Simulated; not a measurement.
Cost and result for the atomization energy of CH$_{6}$FNSSi (`N[SiH2]C(F)S`) (11 atoms, 10 bonds).

```json
{"atom": "N1", "x (Å)": "-0.826", "y (Å)": "1.353", "z (Å)": "-0.313"}
{"atom": "Si2", "x (Å)": "0.610", "y (Å)": "0.440", "z (Å)": "-0.516"}
{"atom": "C3", "x (Å)": "0.409", "y (Å)": "-1.306", "z (Å)": "0.212"}
{"atom": "F4", "x (Å)": "-0.348", "y (Å)": "-2.091", "z (Å)": "-0.661"}
{"atom": "S5", "x (Å)": "-0.303", "y (Å)": "-1.248", "z (Å)": "1.848"}
{"atom": "H6", "x (Å)": "-1.579", "y (Å)": "1.318", "z (Å)": "-0.978"}
{"atom": "H7", "x (Å)": "-0.828", "y (Å)": "2.208", "z (Å)": "0.216"}
{"atom": "H8", "x (Å)": "1.702", "y (Å)": "1.115", "z (Å)": "0.227"}
{"atom": "H9", "x (Å)": "0.957", "y (Å)": "0.267", "z (Å)": "-1.952"}
{"atom": "H10", "x (Å)": "1.379", "y (Å)": "-1.800", "z (Å)": "0.331"}
{"atom": "H11", "x (Å)": "-1.174", "y (Å)": "-0.255", "z (Å)": "1.585"}
```

Charge 0, multiplicity 1. Geometry: relaxed with PBE0-D4/def2-TZVP. It is one conformer, not always the lowest. Program: an electronic-structure code. All runs use 4 threads of an Intel Xeon 6975P-C on a shared host. Times are those of one run each, without the atoms' runs, and a repeat can differ threefold. Electronic energies, without spin–orbit coupling; frozen cores. CCSD(T)/CBS adds CCSD(T) − MP2 in def2-TZVPP to the MP2 limit, and its time is that of the two runs behind it. T1 = 0.012.

CCSD(T)/CBS is a level of theory with its own doubt, some kJ/mol a heavy atom from the limit and from the frozen cores, so smaller differences don't rank the functionals.

| level | functions | wall time |
| --- | --- | --- |
| revPBE-D4/def2-TZVPP | 261 | 1.2 s |
| BLYP-D4/def2-TZVPP | 261 | 1.3 s |
| PBE-D4/def2-TZVPP (with forces) | 261 | 1.4 s |
| BHLYP-D4/def2-TZVPP | 261 | 1.9 s |
| CAM-B3LYP-D4/def2-TZVPP | 261 | 2.1 s |
| r2SCANh-D4/def2-TZVPP | 261 | 2.6 s |
| CCSD(T)/def2-SVP | 108 | 2.8 s |
| B2PLYP/def2-TZVPP | 261 | 3.2 s |
| PBE-QIDH/def2-TZVPP | 261 | 3.2 s |
| ωB97X-V/def2-TZVPP | 261 | 4.1 s |
| MP2/def2-QZVPP | 491 | 13 s |
| CCSD(T)/def2-TZVPP | 261 | 42 s |
| CCSD(T)/CBS(def2) | – | 54 s |

Problem. What atomization energy does each give, and how far from CCSD(T)/CBS? (Best estimate.)

Solution. Computed: 
```tsv
level	atomization (kcal/mol)	difference from CCSD(T)/CBS	per bond
revPBE-D4/def2-TZVPP	879.6	-6.3	-0.6
BLYP-D4/def2-TZVPP	885.9	0.0	0.0
PBE-D4/def2-TZVPP (with forces)	902.1	16.2	1.6
BHLYP-D4/def2-TZVPP	856.5	-29.4	-2.9
CAM-B3LYP-D4/def2-TZVPP	889.5	3.6	0.4
r2SCANh-D4/def2-TZVPP	878.3	-7.6	-0.8
CCSD(T)/def2-SVP	816.0	-69.9	-7.0
B2PLYP/def2-TZVPP	872.7	-13.2	-1.3
PBE-QIDH/def2-TZVPP	873.6	-12.3	-1.2
ωB97X-V/def2-TZVPP	891.7	5.8	0.6
MP2/def2-QZVPP	886.4	0.5	0.1
CCSD(T)/def2-TZVPP	857.1	-28.8	-2.9
CCSD(T)/CBS(def2)	885.9	0.0	0.0
```

At CCSD(T), def2-SVP lies −69.9 kcal/mol from the extrapolated value and def2-TZVPP −28.8 kcal/mol: correlation converges slowly with the basis, and small sets miss more of it in the bonded molecule than in its fragments. From BLYP to BHLYP (50 % exact exchange), in def2-TZVPP and without D4, the atomization energy moves by −23.6 kcal/mol: exact exchange takes away binding that semilocal exchange gives to molecules. In def2-TZVPP, CCSD(T) changes the Hartree–Fock value by +242.3 kcal/mol (the triples alone add +14.5 kcal/mol) and MP2 changes it by +254.5 kcal/mol; breaking electron pairs costs correlation energy, which Hartree–Fock lacks.
